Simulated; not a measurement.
**As11Ga11H28 rod of 4 cages (charge 0, multiplicity 1)**

The numbers are results of PBE-D3(BJ)/def2-SVP, not measurements.

```
Property                                         Value
--------------------------------------  --------------
HOMO                                          -5.25 eV
dipole moment                                4.438 e·Å
LUMO                                          -2.68 eV
HOMO–LUMO gap                                  2.57 eV
vertical ionisation energy (Delta-SCF)         6.85 eV
total energy                            -1245541.97 eV
```

Bonds (Å): Ga1–As2 2.467, Ga1–As3 2.438, Ga1–As4 2.577, Ga1–H23 1.579, As2–Ga5 2.564, As2–Ga7 2.448, As2–H24 1.530, As3–Ga6 2.556, As3–Ga8 2.438, As3–Ga9 2.479, As4–Ga10 2.435, As4–Ga11 2.467, As4–H25 1.533, Ga5–As12 2.491, Ga5–H26 1.582, Ga5–H27 1.583, Ga6–As12 2.501, Ga6–H28 1.583, Ga6–H29 1.583, Ga7–As13 2.448, Ga7–As14 2.579, Ga7–H30 1.576, Ga8–As13 2.467, Ga8–As15 2.577, Ga8–H31 1.579, Ga9–As16 2.598, Ga9–H32 1.579, Ga9–H33 1.579, Ga10–As14 2.458, Ga10–As15 2.435, Ga10–As19 2.517, Ga11–As16 2.451, Ga11–As20 2.559, Ga11–H34 1.574, As12–Ga17 2.491, As12–H35 1.531, As13–Ga17 2.564, As13–H36 1.530, As14–H37 1.529, As14–H38 1.529, As15–Ga18 2.467, As15–H39 1.533, As16–Ga18 2.451, As16–H40 1.532, Ga17–H41 1.582, Ga17–H42 1.583, Ga18–As22 2.559, Ga18–H43 1.574, As19–Ga21 2.500, As19–H44 1.526, As19–H45 1.526, As20–Ga21 2.483, As20–H46 1.528, As20–H47 1.527, Ga21–As22 2.483, Ga21–H48 1.571, As22–H49 1.528, As22–H50 1.527. Bond angles (°): As2–Ga1–As3 109.3, As2–Ga1–As4 108.5, As2–Ga1–H23 114.2, As3–Ga1–As4 103.0, As3–Ga1–H23 118.2, As4–Ga1–H23 102.4, Ga1–As2–Ga5 110.4, Ga1–As2–Ga7 117.0, Ga1–As2–H24 106.1, Ga5–As2–Ga7 108.3, Ga5–As2–H24 110.3, Ga7–As2–H24 104.6, Ga1–As3–Ga6 105.6, Ga1–As3–Ga8 115.2, Ga1–As3–Ga9 112.8, Ga6–As3–Ga8 105.6, Ga6–As3–Ga9 103.5, Ga8–As3–Ga9 112.8, Ga1–As4–Ga10 111.0, Ga1–As4–Ga11 110.7, Ga1–As4–H25 114.4, Ga10–As4–Ga11 111.0, Ga10–As4–H25 103.6, Ga11–As4–H25 105.8, As2–Ga5–As12 95.8, As2–Ga5–H26 104.3, As2–Ga5–H27 104.6, As12–Ga5–H26 111.5, As12–Ga5–H27 112.1, H26–Ga5–H27 123.9, As3–Ga6–As12 101.9, As3–Ga6–H28 104.5, As3–Ga6–H29 104.5, As12–Ga6–H28 109.8, As12–Ga6–H29 109.8, H28–Ga6–H29 123.7, As2–Ga7–As13 105.4, As2–Ga7–As14 103.9, As2–Ga7–H30 119.2, As13–Ga7–As14 103.9, As13–Ga7–H30 119.2, As14–Ga7–H30 103.1, As3–Ga8–As13 109.3, As3–Ga8–As15 103.0, As3–Ga8–H31 118.2, As13–Ga8–As15 108.5, As13–Ga8–H31 114.2, As15–Ga8–H31 102.4, As3–Ga9–As16 101.2, As3–Ga9–H32 111.1, As3–Ga9–H33 111.1, As16–Ga9–H32 101.8, As16–Ga9–H33 101.8, H32–Ga9–H33 125.7, As4–Ga10–As14 108.6, As4–Ga10–As15 108.8, As4–Ga10–As19 110.1, As14–Ga10–As15 108.6, As14–Ga10–As19 110.5, As15–Ga10–As19 110.1, As4–Ga11–As16 104.1, As4–Ga11–As20 105.4, As4–Ga11–H34 116.2, As16–Ga11–As20 107.7, As16–Ga11–H34 118.3, As20–Ga11–H34 104.2, Ga5–As12–Ga6 116.5, Ga5–As12–Ga17 115.8, Ga5–As12–H35 101.0, Ga6–As12–Ga17 116.5, Ga6–As12–H35 101.9, Ga17–As12–H35 101.0, Ga7–As13–Ga8 117.0, Ga7–As13–Ga17 108.3, Ga7–As13–H36 104.6, Ga8–As13–Ga17 110.4, Ga8–As13–H36 106.1, Ga17–As13–H36 110.3, Ga7–As14–Ga10 116.3, Ga7–As14–H37 115.3, Ga7–As14–H38 115.3, Ga10–As14–H37 105.3, Ga10–As14–H38 105.3, H37–As14–H38 97.0, Ga8–As15–Ga10 111.0, Ga8–As15–Ga18 110.7, Ga8–As15–H39 114.4, Ga10–As15–Ga18 111.0, Ga10–As15–H39 103.6, Ga18–As15–H39 105.8, Ga9–As16–Ga11 111.1, Ga9–As16–Ga18 111.1, Ga9–As16–H40 112.3, Ga11–As16–Ga18 115.6, Ga11–As16–H40 103.1, Ga18–As16–H40 103.1, As12–Ga17–As13 95.8, As12–Ga17–H41 111.5, As12–Ga17–H42 112.1, As13–Ga17–H41 104.3, As13–Ga17–H42 104.6, H41–Ga17–H42 123.9, As15–Ga18–As16 104.1, As15–Ga18–As22 105.4, As15–Ga18–H43 116.2, As16–Ga18–As22 107.7, As16–Ga18–H43 118.3, As22–Ga18–H43 104.2, Ga10–As19–Ga21 118.5, Ga10–As19–H44 111.1, Ga10–As19–H45 111.1, Ga21–As19–H44 108.3, Ga21–As19–H45 108.3, H44–As19–H45 97.6, Ga11–As20–Ga21 123.7, Ga11–As20–H46 112.0, Ga11–As20–H47 110.7, Ga21–As20–H46 105.8, Ga21–As20–H47 104.3, H46–As20–H47 96.7, As19–Ga21–As20 99.2, As19–Ga21–As22 99.2, As19–Ga21–H48 116.4, As20–Ga21–As22 99.5, As20–Ga21–H48 119.3, As22–Ga21–H48 119.3, Ga18–As22–Ga21 123.7, Ga18–As22–H49 112.0, Ga18–As22–H50 110.7, Ga21–As22–H49 105.8, Ga21–As22–H50 104.3, H49–As22–H50 96.7.
